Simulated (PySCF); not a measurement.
## How methods differ on the ionisation energy of Cm⁸¹⁺

Cm⁸¹⁺ [Ne] 3s2 3p3 (4S) → Cm⁸²⁺ [Ne] 3s2 3p2 (3P), as a difference of total energies. All numbers are calculated (PySCF 2.14, scalar relativity by spin-free X2C-1e, in an uncontracted even-tempered set (16 s from 30 bohr⁻², ratio 2.5; 13 p from 39 bohr⁻², ratio 2.5; 4 d from 150 bohr⁻², ratio 2.7; 4 f from 220 bohr⁻², ratio 2.7)). Correlated levels: outer shells: 1s2 frozen; virtual orbitals above 40 to 60 times the deepest correlated orbital energy dropped. The calculations carry no spin-orbit coupling.

```json
{"method": "UHF", "ionisation energy (eV)": "11679.4"}
{"method": "MP2 (outer shells)", "ionisation energy (eV)": "11680.3"}
{"method": "SCS-MP2 (outer shells)", "ionisation energy (eV)": "11680.0"}
{"method": "CCSD (outer shells)", "ionisation energy (eV)": "11680.3"}
{"method": "CCSD(T) (outer shells)", "ionisation energy (eV)": "11680.3"}
```

Spin-orbit coupling is strong in these open shells (close to jj coupling). The scalar numbers leave it out and a first-order estimate fails, so it can dominate the gap to the real levels.

The ground level that NIST lists for one species does not belong to the high-spin term computed here, so part of any gap is the choice of state.

Breit and QED terms and the two-electron picture change are absent.

For comparison: 11270 ± 160 eV (theoretical estimate listed by NIST; NIST Atomic Spectra Database, ionization energies).
